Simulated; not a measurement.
Species: Cm XV. Configuration: [Hg] 5f0.5 6p1.5 (fractional occupations, a model configuration). Method: Dirac Kohn-Sham, B86b exchange with PBE correlation, spin-unpolarised, spherical densities, finite nucleus; open shells are shared between the two j in proportion to 2j + 1; Fermi nuclear charge, rms radius 5.8153 fm; computed with a radial shooting solver on a logarithmic mesh with Libxc functionals.

Normalised radial functions P(r) = r R(r) (large component), r in bohr:

```
   r/bohr * 5d5/2, o 5f7/2, + 6p3/2 (the largest magnitude, 1.23, reaches the edge; | marks zero, & curves that meet)
 0.002218                             &
 0.003417                             &
 0.005263                             &+
 0.008171                             & +
  0.01259                             &  +
  0.01939                             o*  +
  0.02986                             o  * +
    0.046                             |o +   *
  0.07142                          +  |  o        *
     0.11                      +      |      o *
   0.1695                        *    |+           o
    0.261            *                |         +  o
   0.4053                         +  o|*
   0.6243         o      +            |                          *
   0.9616     o                       |           +          *
    1.481                  o          |     *               +
      2.3                           o *     +
    3.543                             &
```

5d5/2: eigenvalue -356.42 eV, 2 radial nodes at r = 0.150, 0.402 bohr, <r> = 0.778 bohr, 90 % of the charge inside 1.12 bohr. 5f7/2: eigenvalue -233.00 eV, 1 radial node at r = 0.398 bohr, <r> = 0.931 bohr, 90 % of the charge inside 1.37 bohr. 6p3/2: eigenvalue -219.80 eV, 4 radial nodes at r = 0.0590, 0.165, 0.373, 0.809 bohr, <r> = 1.35 bohr, 90 % of the charge inside 1.87 bohr.

Time and hardware: the calculation behind this took 0.2 s on one thread (processor not recorded).
